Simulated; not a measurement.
`C=COB(C)S` + `O[SiH2][SeH]` → `C=C[Se][SiH2]O` + `CB(O)S`  (substitution at a C–O bond)

Computed with an electronic-structure code on PBE0-D4/def2-TZVP structures; ΔE is electronic, products minus reactants. CBS: MP2 limit from def2 TZ/QZ plus the TZ coupled-cluster correction, frozen cores. Functionals use def2-TZVPP. B3LYP here is the variant with VWN-RPA as its local correlation; programs differ in this. For Se outer-core shells are correlated without core-valence functions, which leaves a few kJ/mol of doubt a bond. Scalar relativity is left out up to krypton. One conformer a species, not always the lowest.

| level | ΔE (kcal/mol) | difference from CCSD(T)/CBS |
| --- | --- | --- |
| PBE-D4 | -6.3 | 0.8 |
| r2SCAN-D4 | -5.7 | 1.4 |
| PBE0-D4 | -5.9 | 1.2 |
| B3LYP-D4 | -5.4 | 1.7 |
| ωB97X-V | -5.1 | 2.0 |
| ωB97M-V | -5.6 | 1.5 |
| B2PLYP | -5.7 | 1.4 |
| PBE | -5.5 | 1.6 |
| r2SCAN | -5.6 | 1.5 |
| PBE0 | -5.2 | 1.9 |
| B3LYP | -4.0 | 3.1 |
| HF/def2-TZVPP | -2.4 | 4.7 |
| MP2/def2-TZVPP | -8.9 | -1.8 |
| SCS-MP2/def2-TZVPP | -7.7 | -0.6 |
| CCSD/def2-TZVPP | -6.2 | 0.9 |
| CCSD(T)/def2-TZVPP | -6.9 | 0.2 |
| HF/def2-QZVPP | -2.3 | 4.8 |
| MP2/def2-QZVPP | -9.0 | -1.9 |
| SCS-MP2/def2-QZVPP | -7.8 | -0.7 |
| HF/CBS(def2) | -2.2 | 4.9 |
| MP2/CBS(def2) | -9.1 | -2.0 |
| CCSD/CBS(def2) | -6.4 | 0.7 |
| CCSD(T)/CBS | -7.1 | 0 |

Largest T1 diagnostic among the species: 0.013.

In def2-TZVPP, CCSD(T) changes the Hartree–Fock value by −4.5 kcal/mol (the triples alone add −0.7 kcal/mol) and MP2 changes it by −6.5 kcal/mol. The D4 term adds −1.4 kcal/mol with B3LYP and −0.7 kcal/mol with PBE0; it sums over pairs of atoms, weighted by their polarisabilities, and B3LYP, whose exchange is more repulsive, gets the larger term.

CCSD(T)/CBS has its own doubt, a few kJ/mol and more with outer-core shells, so smaller differences from it don't rank the levels.

Wall times of runs on species here (7 to 13 atoms): PBE-D4/def2-TZVPP single point (4 runs), 1.7 to 2.6 s each; r2SCAN-D4/def2-TZVPP single point (4 runs), 3.4 to 5.5 s each; MP2/def2-QZVPP single point (4 runs), 15 to 25 s each; CCSD(T)/def2-TZVPP single point (4 runs), 28 s to 6.3 min each. They ran on 2 to 4 threads of various Arm Neoverse and Intel Xeon processors (where recorded). Some hosts were shared with other jobs. The program was a development build.
